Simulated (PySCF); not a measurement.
C₂H₄Cl₂Si, SMILES [SiH2](Cl)/C=C\Cl.

Geometry: PBE0-D3(BJ)/def2-SVP. The structure was generated by enumeration; whether it is a known compound was not checked. The values are those of a single conformer.

Two levels are set side by side: TDA-PBE/def2-SVPD (PySCF) and TDA-B3LYP/def2-SVPD (PySCF). Vertical, same geometry. The lowest singlet is HOMO−1→LUMO 90 % with PBE and HOMO−2→LUMO 90 % with the other functional; states are paired by order. Differences are taken from unrounded values.

```csv
quantity,TDA-B3LYP,TDA-PBE,TDA-PBE minus TDA-B3LYP
lowest singlet excitation (eV),6.27,5.54,-0.72
lowest triplet excitation (TDA) (eV),3.95,3.94,-0.01
first bright state (f over 0.05) (eV),6.37,6.10,-0.27
its oscillator strength,0.23,0.23,0.00
```

A lower first singlet is the usual sign of a functional without exact exchange. Differences between two approximate levels are no errors against the true value.

Rough cost on one machine, each run with all the roots and properties that it gave: TDA-B3LYP against TDA-PBE about 2 times.
